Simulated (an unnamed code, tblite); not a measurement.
Forces on (Cl2Al-mu-NHMe)2 (C₂H₈Al₂Cl₄N₂) at its PBE-D4/def2-SVP geometry. The state is a singlet with charge 0.

The xTB rows come from tblite.

GFN1-xTB (tblite), largest force 0.57 eV/Å:

```xyz
18
positions Å, forces eV/Å
Al    0.355    0.658   -1.247    0.058   -0.050   -0.101
Cl    0.142    2.584   -2.124    0.095   -0.461    0.114
Cl    1.324   -0.912   -2.300   -0.171    0.432    0.080
N     1.055    0.818    0.576    0.021    0.176    0.044
C     2.334    0.149    0.932    0.184   -0.022    0.066
Al   -0.629    0.130    1.304   -0.015   -0.090    0.090
Cl   -1.615    1.642    2.430    0.207   -0.400   -0.177
Cl   -0.374   -1.822    2.101   -0.134    0.451   -0.015
N    -1.359    0.057   -0.513   -0.126    0.127   -0.022
C    -1.966   -1.207   -1.008   -0.133   -0.122   -0.077
H     1.127    1.821    0.812    0.277   -0.498    0.004
H     3.183    0.580    0.364   -0.325   -0.061    0.198
H     2.547    0.241    2.015   -0.108    0.055   -0.365
H     2.270   -0.927    0.685    0.003    0.431    0.090
H    -2.046    0.820   -0.620    0.090   -0.556   -0.080
H    -1.240   -2.033   -0.897   -0.272    0.344   -0.035
H    -2.874   -1.469   -0.430    0.284    0.179   -0.188
H    -2.235   -1.129   -2.080    0.066    0.063    0.374
```

GFN2-xTB (tblite), largest force 1.59 eV/Å:

```
Al 0.608 0.147 -1.460
Cl 0.091 -1.107 0.576
Cl -0.607 0.958 0.682
N 0.397 0.157 0.185
C 0.323 -0.020 0.120
Al -0.510 -0.452 1.436
Cl 0.589 -0.839 -0.717
Cl -0.142 1.206 -0.523
N -0.416 -0.102 -0.181
C -0.246 -0.199 -0.137
H 0.127 -0.372 -0.028
H -0.405 -0.171 0.242
H -0.125 -0.021 -0.485
H -0.058 0.557 0.092
H 0.131 -0.370 -0.026
H -0.302 0.481 -0.018
H 0.413 0.148 -0.242
H 0.132 -0.001 0.485
```

r2SCAN-D4/def2-TZVP (unnamed code), largest force 0.56 eV/Å:

```
Al -0.044 -0.071 0.136
Cl 0.034 -0.280 0.124
Cl -0.147 0.254 0.153
N -0.351 0.332 -0.067
C 0.475 -0.279 0.124
Al 0.064 -0.013 -0.145
Cl 0.143 -0.220 -0.160
Cl -0.045 0.308 -0.111
N 0.075 0.463 0.125
C -0.204 -0.493 -0.182
H 0.003 -0.511 -0.104
H -0.422 -0.181 0.254
H -0.129 -0.024 -0.507
H 0.000 0.540 0.111
H 0.318 -0.411 0.038
H -0.338 0.434 -0.042
H 0.432 0.153 -0.254
H 0.138 -0.003 0.507
```

Wall-clock with 18 atoms in the input: r2SCAN-D4/def2-TZVP single point in the unnamed code, 18 s on 4 threads, on Arm Neoverse V2. The hosts were shared with other jobs. The unnamed code was a development build.
